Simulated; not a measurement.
Reactions of `BS[SiH2]C`.

Computed with an electronic-structure code on PBE0-D4/def2-TZVP structures; ΔE is electronic, products minus reactants. CBS: MP2 limit from def2 TZ/QZ plus the TZ coupled-cluster correction, frozen cores. This one scheme is used for every species, atoms too. No spin–orbit coupling; open shells (•) take unrestricted orbitals. Spin–orbit coupling would lower the free atoms: a little for B, C, S, Si. Bonds to As, Se are less sure, by a few kJ/mol each and by 10 to 20 or more in all where they break to atoms, as the def2 sets lack core-valence functions. Scalar relativity is left out up to krypton. Each species was taken in one conformer, which may not be the lowest.

**Question.** Order these by ΔE at CCSD(T)/CBS, lowest first. (Best estimate.)
A. `BS[SiH2]C` → B• + C• + 7 H• + S• + Si•
B. `BS[SiH2]C` → `BS` + `C[SiH]`
C. `BS[SiH2]C` + `BC` → `BS[SiH2]BC` + CH₄
D. `BS[SiH2]C` + H₂ → `BS[SiH3]` + CH₄
E. `BS[SiH2]C` + silanol → `C[SiH2][SiH2]O` + `BS`
F. `BS[SiH2]C` + `NC[SiH2]O` → `CO[SiH2]CN` + `BS[SiH3]`
G. `BS[SiH2]C` + arsine → `C[SiH2][AsH2]` + `BS`
H. `BS[SiH2]C` + `B[SeH]` → `B[Se][SiH2]C` + `BS`

**Answer.** D (-0.21 eV), H (-0.08 eV), C (+0.11 eV), G (+0.24 eV), E (+0.66 eV), F (+1.11 eV), B (+3.00 eV), A (+39.17 eV).

Largest T1 diagnostic: 0.015, for `BS`.

Wall times of runs on species here (2 to 14 atoms): PBE0-D4/def2-TZVP relaxation (16 runs), 0.15 s to 2 min each; PBE0-D4/def2-TZVP vibrational analysis (13 runs), 0.15 s to 2.7 min each. They ran on 2 to 4 threads of various AMD EPYC, Arm Neoverse and Intel Xeon processors (where recorded). Some hosts were shared with other jobs. The program was a development build.
